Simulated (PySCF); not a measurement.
Start geometry of `N1[SiH2]CC[SiH2]1` from GFN2-xTB (Å):
```
atom  x, y, z in Å
C1     0.3485   -1.1110   -0.7336
C2    -0.9194   -0.9907    0.1541
Si3   -1.2706    0.8412    0.5370
N4     0.4263    1.3780    0.4018
Si5    1.5600    0.2661   -0.2528
H6     0.7522   -2.0829   -0.6933
H7     0.0399   -0.9297   -1.7757
H8    -0.7070   -1.5105    1.0860
H9    -1.7638   -1.4818   -0.2924
H10   -1.7585    1.0739    1.9119
H11   -2.1235    1.4961   -0.4364
H12    0.6653    2.3056    0.6862
H13    2.2374    0.8787   -1.3935
H14    2.5060   -0.1481    0.7931
```

Question: What comes out of this run: PBE0-D3(BJ)/def2-SVP geometry optimisation, gas phase in PySCF?

Answer: 
```
atom  x, y, z in Å
C1     0.2744   -1.0773   -0.7760
C2    -0.8773   -1.0292    0.2477
Si3   -1.2240    0.7877    0.6543
N4     0.3741    1.4302    0.3725
Si5    1.4952    0.3062   -0.3522
H6     0.7487   -2.0710   -0.8239
H7    -0.1087   -0.8658   -1.7896
H8    -0.5726   -1.5191    1.1888
H9    -1.7720   -1.5655   -0.1077
H10   -1.6922    0.9891    2.0630
H11   -2.2672    1.3928   -0.2388
H12    0.6301    2.3818    0.6096
H13    2.1807    0.8665   -1.5605
H14    2.5748   -0.1392    0.5901
```

The energy falls by 0.225 eV over 9 energy and gradient evaluations, the largest force component goes from 0.0427 to 2.6e-04 Eh/bohr, and the atoms move by 0.064 Å rms after alignment. Among the bonds, C1–H6 and Si3–H11 change most and about equally (+0.049 to +0.050 Å). Bonds longer at the end by more than 0.005 Å: 9 of 14; shorter: 3. Among the angles that change most is H13–Si5–H14, from 112.0° to 106.8°. Rotational constants go from 4771, 2897, 1957 to 4720, 2955, 1981 MHz. The orientation of the end geometry is arbitrary; only internal coordinates are fixed.

The run used 123 basis functions and 56 SCF cycles in all. Hardware: one thread of an Arm Neoverse V1, on a shared host. Cost: 84 s of wall time, 0.50 GiB resident at most.

PBE0-D3(BJ)/def2-SVP frequencies: not computed here. One conformer, not necessarily the lowest.
